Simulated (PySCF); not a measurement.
Match each property card to its molecule.

Structures:
1. `[SiH3]/C=C/[SiH2][SiH]1CC1`
2. `FC(F)(F)/C=C/OC(F)F`
3. `[H]/N=C\C[C@@H]1C[SiH2]1`
4. `COCc1cccnc1`

Card P (geometry GFN2-xTB):
* Rotational constants A, B, C: 4.691, 0.445, 0.429 GHz
* Static isotropic polarisability (CAM-B3LYP/def2-SVPD): 136.4 au
* 13C chemical shifts (computed TMS as zero) by class (GIAO PBE0/pcSseg-1): 155.1 (1 C), 154.3 (1 C), -2.2 (2 C) ppm
* Strongest line among the 8 lowest singlet transitions (TDDFT CAM-B3LYP/def2-SVPD): S5 at 6.44 eV (193 nm, f = 0.284)
* Dipole moment (CAM-B3LYP/def2-SVPD): 0.26 D
* Lowest triplet excitation (Tamm–Dancoff) (TDA CAM-B3LYP/def2-SVPD): 4.13 eV

Card Q (geometry GFN2-xTB):
- Rotational constants A, B, C: 3.240, 0.551, 0.524 GHz
- Static isotropic polarisability (PBE0/def2-SVPD): 58.1 au
- Strongest line among the 8 lowest singlet transitions (TDDFT PBE0/def2-SVPD): S1 at 7.20 eV (172 nm, f = 0.351)
- Point group: C1
- HOMO energy (PBE0/def2-SVPD): -8.50 eV
- Lowest singlet excitation (TDDFT PBE0/def2-SVPD): 7.20 eV (172 nm, f = 0.351)

Card R (geometry GFN2-xTB):
- Rotational constants A, B, C: 7.052, 1.441, 1.282 GHz
- Static isotropic polarisability (PBE0/def2-SVPD): 83.2 au
- Lowest triplet excitation (Tamm–Dancoff) (TDA PBE0/def2-SVPD): 4.37 eV
- Dipole moment (PBE0/def2-SVPD): 2.58 D
- Lowest singlet excitation (TDDFT PBE0/def2-SVPD): 5.21 eV (238 nm, f = 0.002)

Card S (geometry GFN2-xTB):
- Rotational constants A, B, C: 4.967, 0.914, 0.786 GHz
- Static isotropic polarisability (PBE0/def2-SVPD): 91.8 au
- Dipole moment (PBE0/def2-SVPD): 2.60 D
- Lowest triplet excitation (Tamm–Dancoff) (TDA PBE0/def2-SVPD): 4.17 eV
- Strongest line among the 6 lowest singlet transitions (TDDFT PBE0/def2-SVPD): S4 at 6.12 eV (203 nm, f = 0.059)

Each SMILES stands for a single optimised conformer of the isolated species, non-relativistic unless stated. Electronic properties by PySCF. NMR classes are plain means over equivalent atoms (diastereotopic ones count apart unless rotation or inversion swaps them), as if these changed places fast.

Problem. Which card belongs to which structure?

Solution. P = 1, Q = 2, R = 3, S = 4. What ties each card to its structure:
- 1 (card P), C4H12Si3, monoisotopic mass 144.0 u, 7 heavy atoms: 4 C in 3 classes; the least shielded carbon (155.1 ppm) is an alkene CH carbon; an asymmetric top with C = 0.429 GHz, the lowest such constant on the cards; polarisability 136.4 au for 78 electrons; dipole 0.26 D.
- 2 (card Q), C4H3F5O, monoisotopic mass 162.0 u, 10 heavy atoms: an asymmetric top with C = 0.524 GHz; polarisability 58.1 au for 80 electrons.
- 3 (card R), C4H9NSi, monoisotopic mass 99.1 u, 6 heavy atoms: an asymmetric top with C = 1.282 GHz, the highest such constant on the cards; polarisability 83.2 au for 54 electrons; dipole 2.58 D.
- 4 (card S), C7H9NO, monoisotopic mass 123.1 u, 9 heavy atoms: an asymmetric top with C = 0.786 GHz; polarisability 91.8 au for 66 electrons; dipole 2.60 D.

Wall time of the runs: TDDFT PBE0/def2-SVPD (3 runs, 13 to 18 atoms), 32 s to 1.8 min each; PBE0/pcSseg-1 NMR shielding (19 atoms), 54 s; TDDFT CAM-B3LYP/def2-SVPD (19 atoms), 1.7 min. They ran on one thread of various Arm Neoverse and Intel Xeon processors. This isn't a like-for-like benchmark. The hosts were shared with other jobs, which can slow a run.
